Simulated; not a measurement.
`BNC(F)S` + `O[SiH](S)Cl` → `BO[SiH](S)Cl` + `NC(F)S`  (ligand exchange at a B–N bond)

Gas-phase electronic energies from the program, PBE0-D4/def2-TZVP geometries. CCSD(T)/CBS adds triple-zeta CCSD(T) − MP2 to the extrapolated MP2 energy (def2 sets, frozen cores). DFT in def2-TZVPP. Each species was taken in one conformer, which may not be the lowest.

| level | ΔE (eV) |
| --- | --- |
| ωB97X-V | 0.06 |
| r2SCAN | 0.08 |
| MP2/def2-TZVPP | 0.09 |
| HF/def2-QZVPP | -0.13 |

Task: What does CCSD(T)/CBS give? (Best estimate.)

Result: The calculation gave: +0.08 eV. The listed levels differ from it by -0.02, 0.00, 0.01, -0.21 eV.

Largest T1 diagnostic among the species: 0.013.

In def2-TZVPP, CCSD(T) changes the Hartree–Fock value by +0.20 eV (the triples alone add +0.02 eV) and MP2 changes it by +0.21 eV.

CCSD(T)/CBS has its own doubt, a few kJ/mol and more with outer-core shells, so smaller differences from it don't rank the levels.

Wall times of runs on species here: PBE0-D4/def2-TZVP vibrational analysis (2 runs), 85 s to 1.8 min each. They ran on 2 threads of Arm Neoverse V1 or Arm Neoverse V2. Shared hosts; development build.
